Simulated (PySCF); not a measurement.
FGa, charge -1, doublet, geometry from GFN2-xTB (such geometries of metal compounds can be far from the true shape) (a state made from the parent by changing its charge; the spin is typed, not shown lowest). Base run: PySCF with DF-HF/aug-cc-pVTZ.

Input for PySCF:
```python
from pyscf import gto, scf
import numpy

mol = gto.Mole()
mol.atom = '''
    Ga   -0.000000   -0.000000   -0.452053
    F     0.000000    0.000000    1.557071
'''
mol.basis = 'aug-cc-pvtz'
mol.charge = -1
mol.spin = 1
mol.verbose = 4
mol.build()
print('smallest overlap eigenvalue', numpy.linalg.eigvalsh(mol.intor('int1e_ovlp'))[0])

mf = scf.UHF(mol)
mf = mf.density_fit(auxbasis='def2-universal-jkfit')
mf.kernel()
mf.analyze()
```

The base run was repeated with changes; each row names its change, and settings that it needs were set with it.

| change | ΔE vs base (mEh) | basis functions | orbitals kept | SCF cycles | outcome |
|---|---|---|---|---|---|
| base | 0.000 | 105 | 105 | 14 | converged |
| remove_linear_dep_ threshold = 1e-6 | 0.000 | 105 | 105 | 14 | converged |
| remove_linear_dep_ threshold = 1e-8 | 0.000 | 105 | 105 | 14 | converged |
| cart = on | -1.261 | 124 | 124 | 14 | converged |
| remove_linear_dep_ threshold = 1e-3 | 0.000 | 105 | 105 | 14 | converged |
| remove_linear_dep_ threshold = 1e-4 | 0.000 | 105 | 105 | 14 | converged |
| remove_linear_dep_ threshold = 1e-5 | 0.000 | 105 | 105 | 14 | converged |
| uncontracted = on (with mol.basis = 'unc-aug-cc-pvtz') | -0.168 | 185 | 185 | 14 | converged |
| remove_linear_dep_ threshold = 1e-2 | - | 105 | - | 50 | not converged |

Open shells are given as the SCF converged; they aren't shown to be the lowest states, and a large step between rows can be another state.
